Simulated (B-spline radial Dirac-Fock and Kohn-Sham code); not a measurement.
## Compton profile of Np⁴⁺

System: neptunium as Np⁴⁺ in the configuration 1s2 2s2 2p6 3s2 3p6 3d10 4s2 4p6 4d10 4f14 5s2 5p6 5d10 5f3 6s2 6p6.

Method: the impulse approximation on Dirac-Fock densities. Computed with a radial atomic solver. pz is in atomic units of momentum; subshell profiles are per electron, for a selection of subshells; open shells are spread over both j values by their weights.

```csv
pz,J total,J 1s1/2,J 5f7/2,J 6s1/2,J 6p3/2
0,9.398,0.00730,0.169,0.528,0.400
0.2,9.329,0.00730,0.169,0.498,0.399
0.3,9.238,0.00730,0.169,0.464,0.397
0.4,9.103,0.00730,0.169,0.420,0.390
0.5,8.922,0.00730,0.169,0.369,0.377
0.6,8.697,0.00730,0.169,0.317,0.358
0.8,8.137,0.00730,0.169,0.216,0.300
1,7.505,0.00730,0.167,0.137,0.227
1.2,6.898,0.00730,0.164,0.0860,0.155
1.4,6.376,0.00730,0.159,0.0595,0.0970
1.6,5.955,0.00730,0.150,0.0494,0.0582
1.8,5.614,0.00730,0.140,0.0473,0.0364
2,5.322,0.00730,0.128,0.0471,0.0265
2.5,4.660,0.00729,0.0950,0.0400,0.0226
3,4.013,0.00729,0.0655,0.0250,0.0204
4,2.986,0.00727,0.0267,0.00723,0.00832
5,2.422,0.00726,0.00959,0.00544,0.00280
7,1.803,0.00721,0.00197,0.00298,0.00205
10,1.105,0.00711,0.00163,0.000661,0.000530
15,0.5466,0.00689,0.000703,0.000357,0.000218
20,0.3136,0.00659,0.000206,7.70e-05,0.000100
30,0.1268,0.00583,1.71e-05,4.91e-05,1.56e-05
40,0.06113,0.00497,1.85e-06,1.45e-05,1.38e-05
60,0.02014,0.00334,< 1e-6,1.90e-06,4.39e-06
100,0.004796,0.00135,< 1e-6,1.23e-06,< 1e-6
```

J(0) = 9.398. The 6p3/2 subshell gives the largest part, 17 %.

Mean momentum ⟨p⟩ by subshell (a.u.): 1s1/2 114, 2s1/2 40.4, 2p1/2 52.3, 2p3/2 41.9, 3s1/2 20.0, 3p1/2 23.8, 3p3/2 20.6, 3d3/2 24.8, 3d5/2 23.8, 4s1/2 10.7, 4p1/2 12.0, 4p3/2 10.7, 4d3/2 12.1, 4d5/2 11.7, 4f5/2 12.8, 4f7/2 12.6, 5s1/2 5.34, 5p1/2 5.75, 5p3/2 5.15, 5d3/2 5.22, 5d5/2 5.05, 5f5/2 4.03, 5f7/2 3.95, 6s1/2 2.34, 6p1/2 2.41, 6p3/2 2.12.
